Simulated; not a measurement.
The numbers below are computed, except where a source is named.
All-electron atom: Es78+ in [Ar] 3d2 5d1 (not the ground configuration). Level of theory: scalar-relativistic Kohn-Sham, PBE, spin-polarised, spherical densities, finite nucleus; open shells are filled with parallel spins first (spin-orbit coupling, left out, can overturn this in heavy ions); Fermi nuclear charge, rms radius 5.85 fm (estimated from 0.836 A^(1/3) + 0.57 fm) (a radial shooting solver on a logarithmic mesh with Libxc functionals).

Normalised radial functions P(r) = r R(r), r in bohr:

| r | 3p up | 3p down | 3d up |
|---|---|---|---|
| 0.001071 | 0.0336 | 0.0335 | 0.0002 |
| 0.001217 | 0.0410 | 0.0410 | 0.0003 |
| 0.001373 | 0.0495 | 0.0494 | 0.0004 |
| 0.00156 | 0.0604 | 0.0604 | 0.0005 |
| 0.001759 | 0.0729 | 0.0728 | 0.0007 |
| 0.001999 | 0.0888 | 0.0887 | 0.0010 |
| 0.002254 | 0.1069 | 0.1068 | 0.0014 |
| 0.002562 | 0.1301 | 0.1300 | 0.0020 |
| 0.002888 | 0.1563 | 0.1561 | 0.0027 |
| 0.003283 | 0.1897 | 0.1895 | 0.0037 |
| 0.003701 | 0.2271 | 0.2268 | 0.0051 |
| 0.004207 | 0.2746 | 0.2742 | 0.0071 |
| 0.004743 | 0.3273 | 0.3268 | 0.0097 |
| 0.00539 | 0.3934 | 0.3929 | 0.0135 |
| 0.006078 | 0.4659 | 0.4653 | 0.0184 |
| 0.006908 | 0.5555 | 0.5548 | 0.0256 |
| 0.007851 | 0.6589 | 0.6580 | 0.0354 |
| 0.008852 | 0.7688 | 0.7677 | 0.0479 |
| 0.01006 | 0.8998 | 0.8986 | 0.0659 |
| 0.01134 | 1.0346 | 1.0332 | 0.0886 |
| 0.01289 | 1.1888 | 1.1872 | 0.1209 |
| 0.01454 | 1.3394 | 1.3376 | 0.1610 |
| 0.01652 | 1.5001 | 1.4980 | 0.2172 |
| 0.01863 | 1.6424 | 1.6401 | 0.2856 |
| 0.02117 | 1.7731 | 1.7706 | 0.3794 |
| 0.02387 | 1.8618 | 1.8590 | 0.4908 |
| 0.02713 | 1.9019 | 1.8990 | 0.6389 |
| 0.03059 | 1.8698 | 1.8668 | 0.8087 |
| 0.03477 | 1.7405 | 1.7374 | 1.0256 |
| 0.0392 | 1.5132 | 1.5103 | 1.2627 |
| 0.04455 | 1.1456 | 1.1429 | 1.5486 |
| 0.05023 | 0.6818 | 0.6795 | 1.8401 |
| 0.05709 | 0.0729 | 0.0713 | 2.1621 |
| 0.06437 | -0.5762 | -0.5770 | 2.4554 |
| 0.07316 | -1.3012 | -1.3009 | 2.7324 |
| 0.08249 | -1.9496 | -1.9484 | 2.9300 |
| 0.09375 | -2.5312 | -2.5295 | 3.0429 |
| 0.1066 | -2.9242 | -2.9226 | 3.0277 |
| 0.1201 | -3.0716 | -3.0706 | 2.8838 |
| 0.1365 | -2.9753 | -2.9752 | 2.5964 |
| 0.154 | -2.6709 | -2.6716 | 2.2248 |
| 0.175 | -2.1839 | -2.1854 | 1.7635 |
| 0.1973 | -1.6592 | -1.6615 | 1.3204 |
| 0.2242 | -1.1203 | -1.1229 | 0.8895 |
| 0.2528 | -0.6996 | -0.7019 | 0.5606 |
| 0.2873 | -0.3746 | -0.3764 | 0.3065 |
| 0.324 | -0.1835 | -0.1847 | 0.1547 |
| 0.3682 | -0.0737 | -0.0742 | 0.0648 |
| 0.4151 | -0.0267 | -0.0268 | 0.0247 |
| 0.4718 | -0.0075 | -0.0075 | 0.0074 |
| 0.532 | -0.0018 | -0.0018 | 0.0019 |
| 0.6046 | -0.0003 | -0.0003 | 0.0004 |
| 0.6817 | 0.0000 | 0.0000 | 0.0001 |
| 0.7748 | 0.0000 | 0.0000 | 0.0000 |
| 0.8736 | 0.0000 | 0.0000 | 0.0000 |
| 0.9929 | 0.0000 | 0.0000 | 0.0000 |
| 1.119 | 0.0000 | 0.0000 | 0.0000 |
| 1.272 | 0.0000 | 0.0000 | 0.0000 |

3p up: eigenvalue -11429.2 eV, 1 radial node at r = 0.0579 bohr, <r> = 0.130 bohr, 90 % of the charge inside 0.193 bohr. 3p down: eigenvalue -11409.4 eV, 1 radial node at r = 0.0579 bohr, <r> = 0.130 bohr, 90 % of the charge inside 0.194 bohr. 3d up: eigenvalue -10478.7 eV, 0 radial nodes, <r> = 0.117 bohr, 90 % of the charge inside 0.178 bohr.

The run behind this needed 0.14 s (wall time) on one thread (processor not recorded).
